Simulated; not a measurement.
Charge is removed step by step from the 1s down level of the actinium ion Ac87+, starting from 1s(up 1, down 1). All-electron calculation, non-relativistic Kohn-Sham, LDA (Slater exchange, Perdew-Wang correlation), spin-polarised, spherical densities, point nucleus; relativity is left out, which matters for an element this heavy. Program: a radial shooting solver on a logarithmic mesh with Libxc functionals.

\begin{tabular}{lrr}
removed (e) & E - E(0) (eV) & eigenvalue (eV) \\ \hline
0 & 0.000 & -105622 \\
0.125 & 13212.2 & -105772 \\
0.25 & 26443 & -105919 \\
0.375 & 39692 & -106061 \\
0.5 & 52958 & -106197 \\
0.625 & 66241 & -106323 \\
0.75 & 79538 & -106433 \\
0.875 & 92848 & -106512 \\
\end{tabular}

The mean slope of the eigenvalue, de/dn, is 1020 eV per electron.

Run times: 8 timed runs behind this took 0.02 s of wall time each, on one thread (processor not recorded).
